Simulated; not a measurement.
Gas-phase electronic energies from the program, PBE0-D4/def2-TZVP geometries. CCSD(T)/CBS adds triple-zeta CCSD(T) − MP2 to the extrapolated MP2 energy (def2 sets, frozen cores). This one scheme is used for every species. Functionals use def2-TZVPP. Triplets are unrestricted, without spin–orbit coupling. For Br outer-core shells are correlated without core-valence functions, which leaves a few kJ/mol of doubt a bond. Scalar relativity is left out up to krypton. Each species was taken in one conformer, which may not be the lowest.

Reaction (formal loss of a carbene): `CCB(Cl)Br` → `CB(Cl)Br` + `[CH2]` (triplet)

```tsv
level	ΔE (kcal/mol)
LDA (SPW92)	119.9
revPBE-D4	100.6
r2SCAN0-D4	95.9
LC-ωPBE	99.5
```

What does CCSD(T)/CBS give? (Estimate.)

The program gave: +102.6 kcal/mol. The listed levels differ from it by 17.3, -2.0, -6.7, -3.1 kcal/mol.

Largest T1 diagnostic among the species: 0.011.

From r2SCAN to r2SCAN0 (25 % exact exchange), in def2-TZVPP and without D4, ΔE moves by −0.8 kcal/mol. In def2-TZVPP, CCSD(T) changes the Hartree–Fock value by +33.1 kcal/mol (the triples alone add +2.7 kcal/mol) and MP2 changes it by +36.2 kcal/mol. Leaving LDA and LC-ωPBE aside and taking each functional with its dispersion term where it has one, the values, not all of them listed here, spread over 9.0 kcal/mol, from r2SCAN0-D4 to ωB97X-V. LDA lies +17.9 kcal/mol from PBE without D4.

CCSD(T)/CBS has its own doubt, a few kJ/mol and more with outer-core shells, so smaller differences from it don't rank the levels.

Wall times of runs on species here (3 to 10 atoms): revPBE-D4/def2-TZVPP single point (3 runs), 0.46 to 3.1 s each; PBE0-D4/def2-TZVP vibrational analysis (3 runs), 1.9 s to 3.1 min each. They ran on 2 to 4 threads of AMD EPYC 7R13 (where recorded). Some hosts were shared with other jobs. The program was a development build.
